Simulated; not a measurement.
The numbers below are computed, except where a source is named.
Question: Ionisation ladder of radium, from Ra I to Ra VIII. Each ion is in the ground configuration listed by NIST, and IE = E(next ion) - E(this ion). Level of theory: scalar-relativistic Kohn-Sham, PBE, spin-polarised, spherical densities, finite nucleus; open shells are filled with parallel spins first (spin-orbit coupling, left out, can overturn this in heavy ions); Fermi nuclear charge, rms radius 5.7211 fm (a radial shooting solver on a logarithmic mesh with Libxc functionals).

species  configuration  IE, Delta-SCF (eV)  <r> HOMO (bohr)
Ra I          [Rn] 7s2                   ?             4.74
Ra II         [Rn] 7s1              10.292             4.28
Ra III            [Rn]              33.593             2.06
Ra IV         [Hg] 6p5                   ?             2.00
Ra V          [Hg] 6p4              54.205             1.94
Ra VI         [Hg] 6p3                   ?             1.88
Ra VII        [Hg] 6p2                   ?             1.84
Ra VIII       [Hg] 6p1              91.492             1.80

Estimate the withheld Delta-SCF values.

Answer: Ra I: 5.290 eV (NIST 5.278); Ra IV: 43.741 eV (NIST 41); Ra VI: 68.195 eV (NIST 64); Ra VII: 79.758 eV (NIST 82).

Timing: 9 timed runs behind this took 0.27 to 2.9 s of wall time each (median 0.29 s), on one thread (processor not recorded).
